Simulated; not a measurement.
Consider the redistribution: `Cl[BH][ZnH]` + `C[SiH](F)C#N` → `C[SiH](F)[ZnH]` + `N#CBCl`.

Isolated molecules relaxed with PBE0-D4/def2-TZVP; ΔE leaves out vibrations. CCSD(T)/CBS is the MP2 limit (def2-TZVPP, def2-QZVPP) plus CCSD(T) − MP2 in def2-TZVPP, frozen cores. Functionals use def2-TZVPP. B3LYP here is the variant with VWN-RPA as its local correlation; programs differ in this. Scalar relativity is left out up to krypton.

```json
{"level": "r2SCAN-D4", "ΔE (kJ/mol)": "-28.3", "difference from CCSD(T)/CBS": "-8.9"}
{"level": "B3LYP-D4", "ΔE (kJ/mol)": "-30.2", "difference from CCSD(T)/CBS": "-10.8"}
{"level": "ωB97M-V", "ΔE (kJ/mol)": "-22.6", "difference from CCSD(T)/CBS": "-3.2"}
{"level": "PBE", "ΔE (kJ/mol)": "-35.9", "difference from CCSD(T)/CBS": "-16.5"}
{"level": "r2SCAN", "ΔE (kJ/mol)": "-28.3", "difference from CCSD(T)/CBS": "-8.9"}
{"level": "PBE0", "ΔE (kJ/mol)": "-31.5", "difference from CCSD(T)/CBS": "-12.1"}
{"level": "HF/def2-TZVPP", "ΔE (kJ/mol)": "-19.8", "difference from CCSD(T)/CBS": "-0.4"}
{"level": "MP2/def2-TZVPP", "ΔE (kJ/mol)": "-18.2", "difference from CCSD(T)/CBS": "1.2"}
{"level": "SCS-MP2/def2-TZVPP", "ΔE (kJ/mol)": "-17.6", "difference from CCSD(T)/CBS": "1.8"}
{"level": "CCSD/def2-TZVPP", "ΔE (kJ/mol)": "-18.6", "difference from CCSD(T)/CBS": "0.8"}
{"level": "CCSD(T)/def2-TZVPP", "ΔE (kJ/mol)": "-19.2", "difference from CCSD(T)/CBS": "0.2"}
{"level": "HF/def2-QZVPP", "ΔE (kJ/mol)": "-19.0", "difference from CCSD(T)/CBS": "0.4"}
{"level": "MP2/def2-QZVPP", "ΔE (kJ/mol)": "-18.0", "difference from CCSD(T)/CBS": "1.4"}
{"level": "SCS-MP2/def2-QZVPP", "ΔE (kJ/mol)": "-17.3", "difference from CCSD(T)/CBS": "2.1"}
{"level": "HF/CBS(def2)", "ΔE (kJ/mol)": "-18.9", "difference from CCSD(T)/CBS": "0.5"}
{"level": "CCSD/CBS(def2)", "ΔE (kJ/mol)": "-18.8", "difference from CCSD(T)/CBS": "0.6"}
{"level": "CCSD(T)/CBS", "ΔE (kJ/mol)": "-19.4", "difference from CCSD(T)/CBS": "0"}
```

Largest T1 diagnostic among the species: 0.015.

From PBE to PBE0 (25 % exact exchange), in def2-TZVPP and without D4, ΔE moves by +4.4 kJ/mol.

CCSD(T)/CBS has its own doubt, a few kJ/mol, so smaller differences from it don't rank the levels.

Wall-clock times of runs on species here (5 to 9 atoms): PBE0-D4/def2-TZVPP single point (4 runs), 1.1 to 4.1 s each on 2 to 4 threads; r2SCAN-D4/def2-TZVPP single point (4 runs), 2 to 5.5 s each on 2 to 4 threads; B97M-V/def2-TZVPP single point (3 runs), 2.8 to 9.5 s each on 2 threads; PBE0-D4/def2-TZVP relaxation (4 runs), 10 to 30 s each on 2 to 4 threads; MP2/def2-QZVPP single point (2 runs), 5 to 33 s each on 2 threads; PBE0-D4/def2-TZVP vibrational analysis (3 runs), 28 s to 3.3 min each on 2 threads. They ran on Arm Neoverse V1 or Arm Neoverse V2 (where recorded). Some hosts were shared, so the times are rough. The program was a development build.
